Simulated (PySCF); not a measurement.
Level of theory: delta-SCF UKS SCAN, pcX-2 on the ionised atom, pcseg-1 elsewhere, spin-free X2C in PySCF. Geometries: PBE0-D3(BJ)/def2-SVP; isolated species, one conformer each. Values against the vacuum level.

Question: Order these sites by rising C 1s binding energy.
A. C4 in `[CH2:1]=[C:2]([O:3][CH3:4])[C+:5]([CH3:6])[CH2:7][CH3:8]`
B. C1 in `[CH3:1][CH2:2][NH:3][SiH3:4]`
C. Carbon in `CN(C)[SiH2]N`
D. C2 in `[SH:1][c:2]1[cH:3][cH:4][n:5][o:6]1`
E. C1 in `[CH3:1][BH2-:2][CH2:3][Cl:4]`

Answer: E (284.79 eV), B (290.64 eV), C (291.32 eV), D (293.08 eV), A (296.55 eV).

The highest is bonded to O and 3 H in a species of charge +1, the lowest to 3 H and B in a species of charge -1; the range is 11.76 eV.

The basis sets have no added diffuse functions, a weakness for anions.

Cost: 4 timed runs behind this (inputs of 9 to 21 atoms) needed 24 s to 3.2 min of wall time each, on one thread of Arm Neoverse V1 (where recorded). Some hosts were shared, so the times are rough.
